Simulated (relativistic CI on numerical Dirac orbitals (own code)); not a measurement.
A reference radial Dirac CI calculation of Sg gave the lowest total energy -40613.57865 Ha in 38 SCF steps, from this input:

```
atom Sg  Z=106  charge=0  electrons=106
nucleus A=269  rms_radius_fm=5.9666
hamiltonian dirac-coulomb  breit=on  qed=on  c_scale=1
orbitals kli  potential=per-configuration
slater_scale 1
correlation none
mixing on
grid step=0.0125 r_max=323.6
scf mixing=0.4 start=green max_iterations=150 tolerance=2e-08 node_fill=0.05
configurations
  [Rn] 5f14 6d4 7s2
  [Rn] 5f14 6d3 7s2 7p
  [Rn] 5f14 6d5 7s
end
```

One setting was then changed, and the output read:

```
SCF 1: [Rn] 5f14 6d4 7s2
 iter      energy (Ha)   residual   last orbital (Ha)
    1    -40702.778449   2.52e+00     -0.53730
    2    -40729.703183   1.11e+00     -0.28774
    3    -40732.674269   5.78e-01     -0.34170
    4    -40733.665092   7.50e-02     -0.38117
    5    -40733.687662   1.11e-02     -0.38393
    6    -40733.690423   1.95e-03     -0.38558
    7    -40733.690763   5.68e-04     -0.38611
    8    -40733.690775   4.42e-04     -0.38597
    9    -40733.690846   6.42e-05     -0.38608
   10    -40733.690836   5.11e-06     -0.38610
   11    -40733.690836   9.39e-07     -0.38610
   12    -40733.690836   2.41e-08     -0.38610
   13    -40733.690836   1.63e-08     -0.38610
SCF 2: [Rn] 5f14 6d3 7s2 7p
 iter      energy (Ha)   residual   last orbital (Ha)
    1    -40703.708036   2.51e+00     -0.16659
    2    -40729.630984   1.12e+00     -0.12012
    3    -40732.681957   5.54e-01     -0.13353
    4    -40733.598300   6.83e-02     -0.14397
    5    -40733.612563   1.10e-02     -0.14120
    6    -40733.618540   7.35e-03     -0.14209
    7    -40733.616494   4.25e-03     -0.14154
    8    -40733.617696   1.22e-03     -0.14165
    9    -40733.617544   3.32e-04     -0.14160
   10    -40733.617478   3.34e-06     -0.14160
   11    -40733.617478   4.19e-07     -0.14160
   12    -40733.617478   1.63e-08     -0.14160
SCF 3: [Rn] 5f14 6d5 7s
 iter      energy (Ha)   residual   last orbital (Ha)
    1    -40701.946044   2.53e+00     -0.53730
    2    -40729.576793   1.11e+00     -0.27674
    3    -40732.528465   5.89e-01     -0.33151
    4    -40733.544874   9.23e-02     -0.35249
    5    -40733.579094   1.57e-02     -0.35708
    6    -40733.580836   7.15e-03     -0.35692
    7    -40733.582442   1.98e-03     -0.35796
    8    -40733.582419   1.36e-03     -0.35783
    9    -40733.582231   1.92e-04     -0.35757
   10    -40733.582255   4.33e-06     -0.35763
   11    -40733.582256   6.44e-07     -0.35763
   12    -40733.582256   2.44e-08     -0.35763
   13    -40733.582256   1.31e-08     -0.35763
orbital energies (Ha): 5f5/2 -1.2895  5f7/2 -1.1560  6s -3.4370  6p1/2 -2.3379  6p3/2 -1.4174  6d3/2 -0.2989  6d5/2 -0.2492  7s -0.3861
configuration averages (Ha): Dirac-Coulomb, Breit, QED
  6d4 7s2                     -40733.690836   64.099544   46.292866
  6d3 7s2 7p                  -40733.617478   64.100208   46.293354
  6d5 7s                      -40733.582256   64.098711   46.291514
levels: no., configuration, term, J, E (cm-1), weight
   1 6d4 7s2                5D   0                0.0  0.63
   2 6d4 7s2                5D   1             2648.2  0.81
   3 6d4 7s2                5D   2             5094.9  0.85
   4 6d3 7s2 7p             5G*  2             6700.7  0.69
   5 6d4 7s2                5D   3             7166.0  0.78
   6 6d5 7s                 7S   3             8703.4  0.92
   7 6d4 7s2                5D   4             8971.2  0.61
   8 6d4 7s2                3P   0            11884.7  0.40
   9 6d3 7s2 7p             5G*  3            12444.0  0.77
  10 6d3 7s2 7p             3D*  1            13044.9  0.47
  11 6d4 7s2                3H   4            14604.1  0.46
  12 6d3 7s2 7p             3D*  2            14978.3  0.35
  13 6d4 7s2                3G   3            16121.4  0.60
  14 6d4 7s2                3F   2            16859.1  0.38
lowest total energy -40623.425971 Ha
end: converged
```

(1) Which setting was changed?
A. configuration list
B. charge
C. nuclear radius
D. SCF mixing

## Answers

(1) C. The nuclear radius 5.37 fm.
